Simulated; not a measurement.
`N=CC1CO1` + HI → `IC1CO1` + `C=N` at 600 K and 1 bar (substitution at a C–C bond).

Computed with an electronic-structure code on PBE0-D4/def2-TZVP structures; ΔE is electronic, products minus reactants. CCSD(T)/CBS adds triple-zeta CCSD(T) − MP2 to the extrapolated MP2 energy (def2 sets, frozen cores). This one scheme is used for every species. def2 core potentials past Kr. For I outer-core shells are correlated without core-valence functions, which leaves a few kJ/mol of doubt a bond. Each species was taken in one conformer, which may not be the lowest.

```
   species  CCSD(T)/CBS energy (Eh)  H − E (kJ/mol)  S (J/(mol·K))
`N=CC1CO1`               -246.96694           257.5          368.9
        HI               -298.03592            31.6          227.0
  `IC1CO1`               -450.46442           163.6          355.2
     `C=N`                -94.52360           129.6          259.4
```

H − E and S are ideal-gas, rigid-rotor, harmonic terms from PBE0-D4/def2-TZVP, for one conformer and one mirror image of each species. 1 Eh = 2625.50 kJ/mol, R = 8.31446 J/(mol·K).

Question: By hand: ΔE, ΔH, ΔS and ΔG.

Answer: ΔE = (-450.46442) + (-94.52360) − (-246.96694) − (-298.03592) = 0.01484 Eh = 39.0 kJ/mol. Δ(H − E) = 163.6 + 129.6 − 257.5 − 31.6 = 4.1, so ΔH = 43.1 kJ/mol. ΔS = 355.2 + 259.4 − 368.9 − 227.0 = 18.7 J/(mol·K). ΔG = 43.1 − 600 × (18.7)/1000 = 31.9 kJ/mol.

Question: By hand: the equilibrium constant, and the temperature at which ΔG would vanish if ΔH and ΔS stayed fixed.

Answer: log₁₀ K = −ΔG/(RT ln 10) = -2.8. ΔG = 0 at ΔH/ΔS = 2305 K, though so small a ΔS makes that figure unsure.

ΔH outweighs TΔS. A doubt of 5 kJ/mol in ΔE shifts log₁₀ K by 0.4 here. Other conformers and mirror images would add mixing entropy, several J/(mol·K) or more a flexible species. These are equilibria of isolated gas molecules and say nothing of rates. Largest T1 diagnostic: 0.012 (customary marks: 0.02 for closed shells, 0.045 for open ones).

Wall times of runs on species here (2 to 10 atoms): PBE0-D4/def2-TZVP relaxation (4 runs), 2 to 31 s each; PBE0-D4/def2-TZVP vibrational analysis (4 runs), 3.6 s to 2 min each. They ran on 2 threads of AMD EPYC 9B45 or Arm Neoverse V1 (where recorded). Some hosts were shared with other jobs. The program was a development build.
